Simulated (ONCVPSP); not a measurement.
# PBE ONCV dataset for Hf (Z = 72), scalar-relativistic all-electron reference.

hafnium, optimised norm-conserving Vanderbilt (ONCV), made with ONCVPSP 4.0.1 (PBE, scalar-relativistic). Core [Kr] 4d10 4f14 5s2, reference 5p6 5d2 6s2. Waves: 6s: rc 2.80 bohr, ncon 4, nbas 7, qcut 1.9 1/bohr, 2 projectors, debl 2.8 Ha; 5p: rc 1.90 bohr, ncon 4, nbas 9, qcut 8.2 1/bohr, 2 projectors, debl 2.6 Ha; 5d: rc 2.15 bohr, ncon 5, nbas 8, qcut 4.4 1/bohr, 2 projectors, debl 1.4 Ha; f scattering state at 0.16 Ha: rc 2.65 bohr, ncon 5, nbas 10, qcut 3.6 1/bohr, 3 projectors, debl 0.8 Ha. Local part: polynomial inside 1.35 bohr (lpopt 5, dvloc0 2 Ha). Core correction: polynomial model core, fcfact 0.2.

All-electron outer shells of the reference configuration (PBE, scalar-relativistic, ld1.x):

```csv
shell,level (eV),outermost node (bohr),outermost maximum (bohr)
5p,-35.57,0.60,1.16
4f,-16.83,–,0.45
6s,-5.11,1.37,2.89
5d,-2.69,0.67,1.69
```

Results:

```
Cutoffs needed             : 18 Ha and 38 Ha (the cutoffs (Ha) at which the residual kinetic energy of the hardest occupied pseudo-wave falls to 1 and 0.1 mHa per electron) The cutoffs count occupied waves only; projector 3 of the f channel, the hardest unoccupied one, needs 85 Ha at the loose tolerance.
Ghost test                 : ghosts flagged at negative energy: s at -39.7 eV, f at -5.9 eV; GHOST(+) flagged for f at 460.0 eV; a true bound ghost makes a file unfit for plane-wave use
Configuration tests        : 1 of 4 tests not solved or not reliable
rms error of d²Exc/dni dnj : 5.20 mHa without and 1.67 mHa with the model core
```

Generation and tests took about 7.5 s on one core of a shared server CPU.
